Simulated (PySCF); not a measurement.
This PySCF input asks for the NMR shieldings of `C(/B)(OC)=C(/Br)C(C)C`, C6H12BBrO; the geometry comes from GFN2-xTB.

```python
import basis_set_exchange as bse
import numpy as np
from pyscf import gto, dft
from pyscf.prop import nmr

atoms = """
B    -2.247203    1.490027    0.228857
C    -1.117125    0.448609    0.078014
O    -1.356438   -0.868183   -0.280118
C    -2.687273   -1.314775   -0.349218
C     0.205069    0.722055    0.231588
Br    0.783923    2.466970    0.672922
C     1.314076   -0.262218    0.000238
C     2.189471   -0.409431    1.246080
C     2.160759    0.147752   -1.206861
H    -2.065579    2.472636    0.828354
H    -3.291244    1.318644   -0.265923
H    -2.624064   -2.393917   -0.487462
H    -3.217557   -0.874309   -1.198591
H    -3.235613   -1.095839    0.572045
H     0.836584   -1.223120   -0.214139
H     1.588743   -0.699773    2.105677
H     2.944504   -1.173715    1.078092
H     2.694379    0.527073    1.474187
H     1.539795    0.233609   -2.096358
H     2.928641   -0.599713   -1.391386
H     2.647230    1.104564   -1.026468
"""
names = dict.fromkeys(["B", "C", "O", "Br", "H"], "pcSseg-1")
basis = {el: gto.basis.parse(bse.get_basis(n, elements=[el], fmt="nwchem")) for el, n in names.items()}
mol = gto.M(atom=atoms, basis=basis, charge=0, verbose=0)
mf = dft.RKS(mol, xc="PBE0")
mf.grids.level = 2
mf.grids.alignment = dft.numint.BLKSIZE   # the property module wants whole blocks of grid points
mf.conv_tol = 1e-9
mf.kernel()

calc = nmr.RKS(mf)   # GIAO
C = mf.mo_coeff
Co = C[:, mf.mo_occ > 0]
resp = mf.gen_response(singlet=True, hermi=2)
def vind(x):   # induced exchange potential for any number of trial vectors
    d = np.einsum("pi,xij,qj->xpq", C, 2 * x.reshape(-1, C.shape[1], Co.shape[1]), Co, optimize=True)
    return np.einsum("xpq,pi,qj->xij", resp(d - d.transpose(0, 2, 1)), C, Co, optimize=True).ravel()
mo1, _ = nmr.rhf.solve_mo1(calc, with_cphf=vind)
sigma = calc.kernel(mo1)
for i, s in enumerate(sigma):   # ppm
    print("%2d %-2s %9.2f" % (i, mol.atom_pure_symbol(i), np.trace(s) / 3))
```

Problem. What are the results?

Solution. 
```
 0 B      34.23
 1 C      13.26
 2 O     224.36
 3 C     125.60
 4 C      11.18
 5 Br   2163.96
 6 C     152.92
 7 C     165.02
 8 C     161.80
 9 H      24.17
10 H      24.71
11 H      27.55
12 H      27.40
13 H      28.23
14 H      27.72
15 H      30.75
16 H      30.69
17 H      30.01
18 H      30.69
19 H      30.70
20 H      30.24
```

These numbers come from an equivalent density-fitted implementation of the same equations, which agrees with the script to about 0.01 ppm for H and up to a few tenths of a ppm for heavy atoms, so last digits may differ.

Relativistic effects, spin–orbit coupling among them, are left out; they matter for Br and for the light atoms bonded to it.

Size and cost of the density-fitted run: 237 basis functions, 2.1 min wall time on 1 thread of an Arm Neoverse N1, shared host; peak memory 1.1 GiB.
